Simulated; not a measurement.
The numbers below are computed, except where a source is named.
All-electron atom: Br in [Ar] 3d10 4s2 4p5.

Level of theory: scalar-relativistic Kohn-Sham, LDA (Slater exchange, Perdew-Wang correlation), spin-polarised, spherical densities, finite nucleus; open shells are filled with parallel spins first; Fermi nuclear charge, rms radius 4.1629 fm (a radial shooting solver on a logarithmic mesh with Libxc functionals).

Energy parts (Ry):
total: -5206.20219
kinetic: 5316.91122
electron-nucleus: -12560.52525
Hartree: 2214.91073
exchange-correlation: -177.49890

Orbitals (lengths in bohr, moments of r in powers of bohr; <r^-3> diverges for s and p1/2):
orbital,occ.,eigenvalue (Ry),<r>,<r^4>,<r^-3>,<1/r>
1s up,1,-977.2155,0.04280,0.00001567,-,35.61
1s down,1,-977.2106,0.04280,0.00001567,-,35.61
2s up,1,-127.1903,0.1898,0.003119,-,7.885
2s down,1,-127.1872,0.1898,0.003119,-,7.885
2p up,3,-112.2952,0.1656,0.002257,1354,7.724
2p down,3,-112.2908,0.1656,0.002257,1354,7.724
3s up,1,-17.43445,0.5526,0.1967,-,2.590
3s down,1,-17.42814,0.5526,0.1965,-,2.590
3p up,3,-12.73225,0.5650,0.2381,197.1,2.440
3p down,3,-12.72510,0.5648,0.2375,197.2,2.440
3d up,5,-4.92705,0.5913,0.4135,23.29,2.151
3d down,5,-4.91783,0.5905,0.4095,23.32,2.153
4s up,1,-1.51700,1.669,16.73,-,0.7991
4s down,1,-1.46579,1.671,16.98,-,0.7990
4p up,3,-0.61002,2.092,48.67,14.83,0.6344
4p down,2,-0.56269,2.116,52.30,14.60,0.6291

The highest occupied level is 4p down at -7.656 eV. Spin moment in Bohr magnetons: 1.

Run on one thread of a shared host, so times are rough (Arm Neoverse V2): 0.14 s of CPU time, 0.14 s wall, 14 iterations on 2381 mesh points.
